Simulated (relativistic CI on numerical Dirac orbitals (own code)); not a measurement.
Level scheme of Og LXVIII

Calculated at this level of theory: Dirac-Coulomb-Breit CI, KLI orbitals optimised for each configuration, a model potential for QED, unscaled Slater integrals (own radial code, finite nucleus).

CI space (outside the closed core [Ar] 3d10): 4s2 4p6 4d10 4f5, 4s2 4p6 4d9 4f6, 4s2 4p6 4d10 4f4 5s, 4s2 4p5 4d10 4f6, 4s2 4p6 4d10 4f3 5s2, 4s2 4p6 4d10 4f4 5p, 4s2 4p6 4d10 4f3 5s 5p, 4s 4p6 4d10 4f6, 4s2 4p6 4d9 4f4 5s2, 4s2 4p6 4d10 4f3 5s 5d, 4s2 4p6 4d10 4f3 5p2, 4s2 4p5 4d10 4f4 5s2, 4p6 4d10 4f7. Levels of other configurations are missing.

The lowest level is 4s2 4p6 4d10 4f5 4G°_5/2, with 33 % of that term; Hund's rules for 4s2 4p6 4d10 4f5 give 6H° with J = 5/2, of which the calculation keeps J, while another term leads.

| No. | Configuration | Term | J | E (cm⁻¹) | % | Landé g |
| --- | --- | --- | --- | --- | --- | --- |
| 1 | 4s2 4p6 4d10 4f5 | 4G° | 5/2 | 0 | 33 | 0.794 |
| 2 | 4s2 4p6 4d10 4f5 | 4G° | 7/2 | 413122 | 41 | 0.993 |
| 3 | 4s2 4p6 4d10 4f5 | 6H° | 5/2 | 428984 | 29 | 0.910 |
| 4 | 4s2 4p6 4d10 4f5 | 4F° | 3/2 | 438668 | 39 | 0.823 |
| 5 | 4s2 4p6 4d10 4f5 | 2L° | 15/2 | 461830 | 31 | 0.980 |
| 6 | 4s2 4p6 4d10 4f5 | 4D° | 1/2 | 463618 | 37 | 0.050 |
| 7 | 4s2 4p6 4d10 4f5 | 2H° | 9/2 | 482822 | 27 | 0.996 |
| 8 | 4s2 4p6 4d10 4f5 | 2I° | 11/2 | 496220 | 23 | 0.986 |
| 9 | 4s2 4p6 4d10 4f5 | 2K° | 13/2 | 503505 | 26 | 0.976 |
| 10 | 4s2 4p6 4d10 4f5 | 2G° | 7/2 | 534133 | 24 | 1.021 |
| 11 | 4s2 4p6 4d10 4f5 | 2H° | 9/2 | 563189 | 21 | 1.024 |
| 12 | 4s2 4p6 4d10 4f5 | 2D° | 5/2 | 583025 | 21 | 1.173 |
| 13 | 4s2 4p6 4d10 4f5 | 2H° | 11/2 | 600566 | 25 | 1.045 |
| 14 | 4s2 4p6 4d10 4f5 | 4P° | 3/2 | 608273 | 25 | 1.413 |
| 15 | 4s2 4p6 4d10 4f5 | 2F° | 7/2 | 739725 | 26 | 1.177 |
| 16 | 4s2 4p6 4d10 4f5 | 6H° | 9/2 | 860157 | 44 | 1.061 |
| 17 | 4s2 4p6 4d10 4f5 | 6F° | 5/2 | 878612 | 35 | 0.925 |
| 18 | 4s2 4p6 4d10 4f5 | 4M° | 15/2 | 883561 | 36 | 1.038 |
| 19 | 4s2 4p6 4d10 4f5 | 6F° | 7/2 | 885293 | 23 | 1.090 |
| 20 | 4s2 4p6 4d10 4f5 | 4F° | 3/2 | 894592 | 43 | 0.791 |
| 21 | 4s2 4p6 4d10 4f5 | 6H° | 11/2 | 895728 | 36 | 1.046 |
| 22 | 4s2 4p6 4d10 4f5 | 6F° | 1/2 | 895817 | 48 | 0.147 |
| 23 | 4s2 4p6 4d10 4f5 | 4M° | 17/2 | 900915 | 50 | 1.014 |
| 24 | 4s2 4p6 4d10 4f5 | 4L° | 13/2 | 903580 | 29 | 1.038 |
| 25 | 4s2 4p6 4d10 4f5 | 4F° | 5/2 | 918968 | 21 | 1.178 |
| 26 | 4s2 4p6 4d10 4f5 | 4G° | 7/2 | 934209 | 36 | 0.965 |
| 27 | 4s2 4p6 4d10 4f5 | 4I° | 9/2 | 936596 | 25 | 1.067 |
| 28 | 4s2 4p6 4d10 4f5 | 2N° | 21/2 | 937204 | 46 | 1.016 |
| 29 | 4s2 4p6 4d10 4f5 | 2N° | 19/2 | 941322 | 39 | 1.016 |
| 30 | 4s2 4p6 4d10 4f5 | 4L° | 15/2 | 942065 | 45 | 1.000 |
| 31 | 4s2 4p6 4d10 4f5 | 4P° | 3/2 | 948303 | 39 | 1.613 |
| 32 | 4s2 4p6 4d10 4f5 | 2M° | 17/2 | 948849 | 54 | 0.990 |
| 33 | 4s2 4p6 4d10 4f5 | 4H° | 9/2 | 952640 | 36 | 1.035 |
| 34 | 4s2 4p6 4d10 4f5 | 4K° | 13/2 | 953758 | 27 | 0.993 |
| 35 | 4s2 4p6 4d10 4f5 | 2H° | 11/2 | 954659 | 25 | 0.990 |
| 36 | 4s2 4p6 4d10 4f5 | 2K° | 13/2 | 965137 | 32 | 1.005 |
| 37 | 4s2 4p6 4d10 4f5 | 4I° | 9/2 | 978194 | 26 | 1.030 |
| 38 | 4s2 4p6 4d10 4f5 | 4G° | 11/2 | 980667 | 27 | 1.126 |
| 39 | 4s2 4p6 4d10 4f5 | 4G° | 5/2 | 989960 | 35 | 0.854 |
| 40 | 4s2 4p6 4d10 4f5 | 2K° | 15/2 | 994273 | 41 | 1.053 |
| 41 | 4s2 4p6 4d10 4f5 | 2F° | 7/2 | 1002789 | 28 | 1.129 |
| 42 | 4s2 4p6 4d10 4f5 | 2H° | 11/2 | 1013623 | 31 | 0.963 |
| 43 | 4s2 4p6 4d10 4f5 | 4G° | 5/2 | 1015741 | 44 | 1.028 |
| 44 | 4s2 4p6 4d10 4f5 | 4H° | 7/2 | 1025823 | 35 | 0.858 |
| 45 | 4s2 4p6 4d10 4f5 | 2D° | 3/2 | 1027251 | 31 | 1.206 |

Energies count from the lowest computed level; ° marks odd parity.

The mean weight of the leading LS term, summed over parents, in these 45 levels is 33 %, and that of the leading jj configuration (from the same eigenvectors) 98 %, so jj coupling describes them better and the LS labels are nominal.

At this charge energies of transitions that change n are usually good to better than 1 %, and those within a shell (Δn = 0) to a few per cent.

LS names give the leading component of a level, which can be under half, so a name can repeat, a term be missing and a line seem to break the LS rules.

Run time: the calculation behind this took 12 s (wall time) on one thread (processor not recorded).
